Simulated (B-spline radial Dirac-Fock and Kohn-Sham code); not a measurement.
**Photoemission from Hs⁴⁺ at Ag Lα (2984.4 eV), detector at θ = 54.7°, φ = 0°**

System: Hs⁴⁺ in the configuration [Rn] 5f14 6d4 (predicted ground configuration). Method: Dirac-Hartree-Slater photoionisation with a Latter tail; cross sections with all multipoles, angular parameters from the dipole term and its interference with E2. Computed with a radial finite-basis atomic code. Thresholds are orbital energies of the model. For linearly polarised light dσ/dΩ = σ/(4π) [1 + β P₂(cos θ) + (δ + γ cos²θ) sin θ cos φ], with θ from the polarisation vector and φ the angle between the beam and the projection of the electron momentum on the plane normal to the polarisation. The dipole factor is 1 + βP₂ and the non-dipole term is the rest of the bracket. Open shells are filled statistically over j.

```csv
subshell,threshold (eV),σ (kb),β,γ,δ,dipole factor,non-dipole term,dσ/dΩ (kb/sr)
4s,2647.2,11.0,0.77,1.14,0.025,1.001,+0.332,1.17
4p1/2,2428.3,8.37,0.42,0.84,0.174,1.000,+0.370,0.913
4p3/2,1824.5,53.3,0.89,0.45,0.043,1.001,+0.158,4.91
4d3/2,1478.6,76.4,0.79,0.07,0.018,1.001,+0.033,6.28
4d5/2,1376.8,111,1.16,0.01,0.011,1.001,+0.011,8.94
4f5/2,920.6,103,1.02,0.12,0.083,1.001,+0.101,9.01
4f7/2,890.8,127,1.03,0.15,0.085,1.001,+0.110,11.3
5s,696.7,4.34,1.11,0.96,0.002,1.001,+0.263,0.437
5p1/2,600.3,3.84,1.32,0.96,-0.041,1.001,+0.229,0.376
5p3/2,431.9,16.3,1.26,0.28,-0.011,1.001,+0.068,1.39
5d3/2,289.8,18.4,1.13,-0.02,0.004,1.001,-0.002,1.46
5d5/2,265.3,25.9,1.40,-0.04,0.006,1.001,-0.006,2.05
5f5/2,99.91,14.8,1.15,0.24,0.079,1.001,+0.131,1.33
5f7/2,95.10,18.1,1.14,0.27,0.081,1.001,+0.140,1.64
6s,156.3,1.11,1.18,0.88,0.000,1.001,+0.241,0.110
6p1/2,123.0,0.899,1.42,0.82,-0.044,1.001,+0.187,0.0850
6p3/2,89.97,3.11,1.32,0.24,-0.014,1.001,+0.053,0.260
6d3/2,51.31,0.906,1.18,-0.02,0.005,1.001,-0.003,0.0720
6d5/2,48.35,1.23,1.43,-0.04,0.006,1.001,-0.005,0.0974
```
